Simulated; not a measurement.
Reactions of C$_{4}$H$_{10}$Cl$_{2}$GaN, SMILES `CC(C)(C)[NH][Ga]([Cl])[Cl]`.

Program: an electronic-structure code. Geometries: PBE0-D4/def2-TZVP. ΔE: electronic, gas phase. CBS: MP2 limit from def2 TZ/QZ plus the TZ coupled-cluster correction, frozen cores. This one scheme is used for every species, atoms too. For atomizations the MP2-based limit and the directly extrapolated one differ by several kJ/mol either way, and by 10 to 25 for some Ge, Se and Sn compounds, so smaller differences from it don't rank the levels. DFT in def2-TZVPP. No spin–orbit coupling; open shells (•) take unrestricted orbitals. Spin–orbit coupling would lower the free atoms: a little for C, Cl; clearly for Ga. def2 core potentials past Kr. Bonds to Ga, Sn are less sure, by a few kJ/mol each and by 10 to 20 or more in all where they break to atoms, as the def2 sets lack core-valence functions. Scalar relativity is left out up to krypton. One conformer a species, not always the lowest.

```
                                                                                                    reaction  PBE-D4 (kJ/mol)  revPBE-D4 (kJ/mol)  r2SCAN-D4 (kJ/mol)  CCSD(T)/def2-SVP (kJ/mol)  CCSD(T)/CBS(def2) (kJ/mol)
                                            `CC(C)(C)[NH][Ga]([Cl])[Cl]` → `[NH2][Ga]([Cl])[Cl]` + isobutene               73                  76                  74                         93                          75
                                `CC(C)(C)[NH][Ga]([Cl])[Cl]` → `[CH2]` (triplet) + `CC(C)[NH][Ga]([Cl])[Cl]`              446                 436                 420                        429                         445
     `CC(C)(C)[NH][Ga]([Cl])[Cl]` + `[OH][Ga]([F])[Cl]` → `CC(C)(C)[O][Ga]([F])[Cl]` + `[NH2][Ga]([Cl])[Cl]`                1                   4                  -4                         -2                           1
                 `CC(C)(C)[NH][Ga]([Cl])[Cl]` + `S[SiH](Cl)Cl` → `CS[SiH](Cl)Cl` + `CC(C)[NH][Ga]([Cl])[Cl]`                7                   9                  12                         24                          16
                        `CC(C)(C)[NH][Ga]([Cl])[Cl]` + silanol → `[SiH3][O][Ga]([Cl])[Cl]` + tert-butylamine              -17                 -16                 -23                        -31                         -18
                                              `CC(C)(C)[NH][Ga]([Cl])[Cl]` → 4 C• + 2 Cl• + Ga• + 10 H• + N•             6874                6718                6773                       6460                        6764
                   `CC(C)(C)[NH][Ga]([Cl])[Cl]` + diethylamine → `CC[N](CC)[Ga]([Cl])[Cl]` + tert-butylamine               -6                  -7                  -4                         -8                          -6
                                         `CC(C)(C)[NH][Ga]([Cl])[Cl]` + H₂ → `CC(C)[NH][Ga]([Cl])[Cl]` + CH₄              -62                 -54                 -62                        -59                         -58
`CC(C)(C)[NH][Ga]([Cl])[Cl]` + `[F][Sn]([F])([F])[SH]` → `C[S][Sn]([F])([F])[F]` + `CC(C)[NH][Ga]([Cl])[Cl]`               10                  12                  15                         30                          19
                                 `CC(C)(C)[NH][Ga]([Cl])[Cl]` + `OCF` → `CC(O)F` + `CC(C)[NH][Ga]([Cl])[Cl]`              -20                 -15                 -21                        -19                         -16
```

Largest T1 diagnostic: 0.015, for `[F][Sn]([F])([F])[SH]`.

Wall times of runs on species here (2 to 18 atoms): revPBE-D4/def2-TZVPP single point (20 runs), 0.1 to 11 s each on 2 to 4 threads, plus one NVIDIA H100 GPU for 4 of the runs; PBE-D4/def2-TZVPP single point (20 runs), 0.1 to 12 s each on 2 to 4 threads, plus one NVIDIA H100 GPU for 4 of the runs; CCSD(T)/def2-SVP single point (20 runs), 0.1 to 14 s each on 2 to 4 threads, plus one NVIDIA H100 GPU for 4 of the runs; r2SCAN-D4/def2-TZVPP single point (20 runs), 0.2 to 15 s each on 2 to 4 threads, plus one NVIDIA H100 GPU for 4 of the runs; CCSD(T)/def2-TZVPP single point (20 runs), 0.1 s to 18 min each on 2 to 4 threads, plus one NVIDIA H100 GPU for 5 of the runs; PBE0-D4/def2-TZVP vibrational analysis (17 runs), 0.15 s to 8.4 min each on 2 to 4 threads, plus one NVIDIA H100 GPU for one of the runs. They ran on various AMD EPYC, Arm Neoverse and Intel Xeon processors (where recorded). Some hosts and some GPUs were shared with other jobs. The program was a development build.
